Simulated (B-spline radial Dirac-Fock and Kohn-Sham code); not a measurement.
Compton profile of Bk¹⁷⁺

System: berkelium as Bk¹⁷⁺, [Xe] 4f14 5d10 6s2.

These are calculated numbers from a B-spline atomic structure program; the model is the impulse approximation on Dirac-Fock densities. pz is in atomic units of momentum; subshell profiles are per electron, for a selection of subshells; open shells are spread over both j values by their weights.

```tsv
pz	J total	J 2p3/2	J 4p3/2	J 5p3/2	J 6s1/2
0	5.650	0.0143	0.0734	0.148	0.355
0.15	5.635	0.0143	0.0734	0.148	0.349
0.21	5.621	0.0143	0.0734	0.148	0.343
0.31	5.588	0.0143	0.0734	0.148	0.330
0.46	5.519	0.0143	0.0734	0.148	0.302
0.67	5.391	0.0143	0.0734	0.147	0.252
0.98	5.170	0.0143	0.0733	0.145	0.172
1.4	4.876	0.0143	0.0730	0.137	0.0916
2.1	4.435	0.0143	0.0716	0.111	0.0519
3.1	3.660	0.0143	0.0663	0.0586	0.0426
4.5	2.636	0.0143	0.0518	0.0176	0.0111
6.6	1.914	0.0143	0.0257	0.0125	0.00720
9.6	1.240	0.0141	0.00738	0.00454	0.00146
14	0.6578	0.0135	0.00546	0.00138	0.000889
21	0.3039	0.0114	0.00188	0.000613	0.000134
30	0.1379	0.00778	0.000398	0.000105	8.80e-05
44	0.05209	0.00341	0.000315	8.12e-05	1.94e-05
64	0.01864	0.000905	9.91e-05	2.61e-05	2.98e-06
94	0.006482	0.000143	1.49e-05	3.92e-06	2.46e-06
140	0.002036	1.49e-05	1.46e-06	< 1e-6	1.00e-06
```

J(0) = 5.650. The 5d5/2 subshell gives the largest part, 13 %.

Mean momentum ⟨p⟩ by subshell (a.u.): 1s1/2 124, 2s1/2 43.9, 2p1/2 56.7, 2p3/2 44.0, 3s1/2 21.5, 3p1/2 25.6, 3p3/2 21.8, 3d3/2 26.2, 3d5/2 25.1, 4s1/2 11.6, 4p1/2 13.1, 4p3/2 11.5, 4d3/2 13.0, 4d5/2 12.6, 4f5/2 13.8, 4f7/2 13.6, 5s1/2 6.07, 5p1/2 6.55, 5p3/2 5.90, 5d3/2 6.23, 5d5/2 6.04, 6s1/2 3.55.
